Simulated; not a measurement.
A made-up structure of C2H5BS, closed shell:

```
9
angstrom
B 0.0627 -0.1292 -0.2745
C -0.4244 1.2101 -0.8320
C 0.2956 -0.8925 0.9531
S 0.2921 -0.5230 -1.8404
H -1.4642 1.3603 -0.9726
H 0.2553 2.0217 -0.8863
H -0.6424 -0.9473 1.5165
H 0.9881 -0.3299 1.5892
H 0.6839 -1.8951 0.7725
```

It is relaxed with PBE-D4/def2-SVP and then PBE0-D4/def2-TZVP. Atoms count as bonded within 1.22 times the sum of their covalent radii (H–H: 0.88 Å). The end point is not checked to be a true minimum.

(1) Does its bonding change? (A judgement: the text doesn't fix the answer.)

Answers

(1) By the calculation: No: no bond forms or breaks.

Where it ends: The first stage lowers the energy by 0.91 eV in 7 steps. It ends as C₂H₅BS ([CH3][B]1[CH2][S]1):
```csv
atom,x (Å),y (Å),z (Å)
B1,0.0747,-0.1613,-0.2705
C2,-0.3937,1.1440,-0.9279
C3,0.3082,-0.9359,1.0434
S4,0.1933,-0.2503,-2.0150
H5,-1.4502,1.3748,-1.0368
H6,0.2436,2.0240,-0.9548
H7,-0.6296,-0.9993,1.6059
H8,1.0014,-0.3777,1.6821
H9,0.6990,-1.9431,0.8989
```

Labels in which every atom is bracketed show which atoms are joined, not bond orders.

For scale, one of the runs: PBE0-D4/def2-TZVP relaxation, 160 basis functions, launched by `dft run in.yaml --threads 2 --pin off --events-out ev --progress --plain --max-ram 4352MiB`. The run took about 33 s on 2 CPU threads of an Intel Xeon Platinum 8259CL (shared host).
